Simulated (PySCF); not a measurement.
Match the calculated data to a structure.

* UV, strongest line: among the 8 lowest singlet transitions: S7 at 6.67 eV (186 nm, f = 0.205) [TDDFT PBE0/def2-SVPD]
* Dipole: 4.05 D [PBE0/def2-SVPD]
* UV, first state: lowest singlet excitation: 3.92 eV (316 nm, f = 0.000) [TDDFT PBE0/def2-SVPD]
* Triplet: lowest triplet excitation (Tamm–Dancoff): 3.33 eV [TDA PBE0/def2-SVPD]
* Rotational structure: rotational constants A, B, C: 2.755, 0.979, 0.722 GHz [GFN2-xTB]
* Polarisability: 85.0 au [PBE0/def2-SVPD]

Gas-phase values; electronic properties from PySCF, density fitting. Levels stand in brackets. Geometry: GFN2-xTB; no solvent, vibrations or thermal averaging.

Task: Which candidate is it?
A. `O=[N+]([O-])c1cccc(F)c1`
B. `O=[N+]([O-])c1ccccc1F`
C. `FC(F)Oc1ccccn1`

Result: A. It is `O=[N+]([O-])c1cccc(F)c1`. Numbering: `[O:1]=[N+:2]([O-:3])[c:4]1[cH:5][cH:6][cH:7][c:8]([F:9])[cH:10]1`. S1 is mainly HOMO−2→LUMO (weight 0.95); the largest Löwdin shares of the orbital it empties are 0.45 on a nitro oxygen, 0.43 on a nitro oxygen and 0.05 on the nitro nitrogen, of the orbital it fills 0.23 on the nitro nitrogen, 0.19 on each of 2 atoms of one kind (nitro oxygen) and 0.09 on an aromatic CH carbon. The optimised geometry has point group Cs and is an asymmetric top.

The others, at the same levels:
- `O=[N+]([O-])c1ccccc1F` fails: its computed strongest line among the 8 lowest singlet transitions is S4 at 5.18 eV (239 nm, f = 0.180) (against S7 at 6.67 eV), rotational constant A is 2.337 GHz (against 2.755 GHz) and smallest rotational constant is 0.839 GHz (against 0.722 GHz).
- `FC(F)Oc1ccccn1` fails: its computed lowest singlet excitation is 5.30 eV (234 nm, f = 0.003) (against 3.92 eV), lowest triplet excitation (Tamm–Dancoff) is 4.13 eV (against 3.33 eV) and strongest line among the 8 lowest singlet transitions is S6 at 7.36 eV (169 nm, f = 0.592) (against S7 at 6.67 eV).

Each candidate is one conformer, not necessarily the lowest. Dipoles, sizes and rotational constants follow the conformer. The torsions of the flexible species, by atom-mapped SMILES:
- `[O:1]=[N+:2]([O-:3])[c:4]1[cH:5][cH:6][cH:7][c:8]([F:9])[cH:10]1`: O1–N2–C4–C5 180°
- `[O:1]=[N+:2]([O-:3])[c:4]1[cH:5][cH:6][cH:7][cH:8][c:9]1[F:10]`: O1–N2–C4–C5 -21°
- `[F:1][CH:2]([F:3])[O:4][c:5]1[cH:6][cH:7][cH:8][cH:9][n:10]1`: F1–C2–O4–C5 122°, C2–O4–C5–C6 179°

Timing: 3 timed runs behind this (TDDFT PBE0/def2-SVPD; inputs of 14 to 15 atoms) took 39 to 53 s of wall time each, on one thread (processor not recorded).
